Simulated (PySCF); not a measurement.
# CH6O4Si

CH6O4Si is a small molecule, neutral, singlet. The structure, one conformer, was relaxed in the gas phase by PBE0-D3(BJ)/def2-SVP. No frequency run checks that it is a minimum.

SMILES: CO[Si](O)(O)O

```xyz
12

O     1.494   -0.928   -0.989
Si    0.792    0.062    0.128
O     0.624    1.534   -0.592
O     1.748    0.024    1.468
O    -0.710   -0.380    0.628
C    -1.870   -0.268   -0.154
H     1.963   -1.684   -0.624
H     1.318    1.775   -1.211
H     1.302    0.245    2.291
H    -2.747   -0.453    0.485
H    -1.965    0.737   -0.600
H    -1.880   -1.011   -0.972
```
Atom numbers follow the order of the file, from 1.

Shieldings: GIAO PBE0/pcSseg-2. Shifts are against computed references at the same level: C TMS (σ 184.1 ppm), H TMS (σ 31.24 ppm), Si TMS (σ 341.3 ppm). Core levels by delta-SCF with SCAN, pcX-2 on the ionised atom and pcseg-1 elsewhere, spin-free X2C (2p3/2 is the spin-free 2p value less a third of a first-order spin-orbit splitting); from the vacuum level, for chosen atoms.

**Question.** Give the NMR and core-level values of the distinct atoms.

**Answer.** 
```csv
atoms,bonded to,σ (ppm),δ (ppm),core level (eV)
O1,1 Si + 1 H,284.8,-,1s 538.89
Si2,4 O,409.7,-68.5,2p3/2 108.49
O3,1 Si + 1 H,285.1,-,1s 538.83
O4,1 Si + 1 H,279.4,-,1s 538.85
O5,1 C + 1 Si,301.9,-,1s 538.29
C6,1 O + 3 H,130.5,53.6,-
H7,1 O,29.69,1.56,-
H8,1 O,29.57,1.67,-
H9,1 O,29.59,1.65,-
H10 H11 H12,1 C,27.59,3.66,-
```

Values are those of this one static structure, with the three H of a rotating XH3 group averaged; atoms that internal rotation interchanges would show their mean in an NMR spectrum.

**Question.** Which of O1, O3, O4, O5 holds its core electrons tightest, and by how much against the loosest?

**Answer.** O1 (bonded to 1 Si + 1 H), by 0.60 eV over O5 (bonded to 1 C + 1 Si).

**Question.** By CAM-B3LYP/def2-SVPD (TDDFT singlets, Tamm-Dancoff triplets, ionisation by delta-SCF), where does absorption start, and what does vertical ionisation take?

**Answer.** The lowest singlet lies at 7.51 eV (f 0.003), the strongest of the first 6 at 8.69 eV (f 0.130), the lowest triplet at 7.32 eV; vertical ionisation takes 10.93 eV.

The 3 runs behind this took 3.8 min in all, one thread each of Intel Xeon Platinum 8488C on a shared host, launched as `OMP_NUM_THREADS=1 python cluster_run.py task.json out`.
